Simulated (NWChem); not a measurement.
```tsv
	SMILES	formula	geometry optimised at
A	FB(F)S	BHSF2	B3LYP/6-31G* (spherical d)
B	[F][Na]	NaF	PBE0/def2-SVP
C	FC1(F)CC1	C3H4F2	PBE0/def2-SVP
D	S(C)(=O)(C#C)=O	C3H4O2S	B3LYP/6-31G* (spherical d)
```

Rank by dipole moment, lowest first, as NWChem gives it at PBE/def2-SVP. Flexible species stand in one conformer each, which need not be the lowest.

A (1.25 D), C (1.76 D), D (4.09 D), B (6.73 D)
